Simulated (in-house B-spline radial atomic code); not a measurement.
Checks on a self-consistent run for the lawrencium ion Lr⁷⁸⁺, [Ar] 3d7. Method: Dirac-Hartree-Fock, average of configuration, Fermi nucleus of rms radius 5.94651 fm. Calculated with a radial B-spline atomic code at the basis-set limit.

```csv
orbital,q,ε (Eh),<1/r>,<r²>,small-component weight
1s1/2,2,-5895.45503,152.557,0.000186914,0.16677
2s1/2,2,-1337.49817,39.8656,0.00267484,0.040551
2p1/2,2,-1303.14942,39.9087,0.00178731,0.04078
2p3/2,4,-1049.68339,26.1345,0.00291267,0.032779
3s1/2,2,-499.34842,14.7134,0.0165711,0.014912
3p1/2,2,-484.47833,14.6333,0.0146037,0.014863
3p3/2,4,-419.60421,10.9679,0.0196683,0.012699
3d3/2,2.8,-399.61923,10.8161,0.0143216,0.012449
3d5/2,4.2,-387.15726,10.1718,0.0156152,0.01195
```

Electron-electron repulsion V_ee = 3311.7311 hartree.

(1) What total energy follows from the eigenvalues?

(2) Does the Dirac virial theorem hold?

(3) What diamagnetic shielding (Lamb formula) and susceptibility (Langevin formula) do the radii give?

Answers

(1) The eigenvalues count the repulsion twice, so E = Σqε - V_ee = -27662.004 - 3311.731 = -30973.735 hartree; the run printed -30973.735.

(2) For a point nucleus E = -2c²Σq·w, with w the small-component weight. Here Σq·w = 0.82271 and c = 137.0360, so the ratio E/(-2c²Σq·w) is 1.002416; the finite nucleus accounts for the departure from 1.

(3) σ = (α²/3)Σq<1/r> = 744.772/(3·137.036²) = 13220 ppm, and χ = -0.79199×10⁻⁶·Σq<r²> = -0.212×10⁻⁶ cm³/mol with Σq<r²> = 0.26766 bohr². Both are non-relativistic formulas without the paramagnetism of open shells; for so heavy an element the full relativistic shielding is larger by tens of per cent and can be twice as large.

Timing: a run of the calculation behind this took 0.35 s of wall time on one thread (processor not recorded).
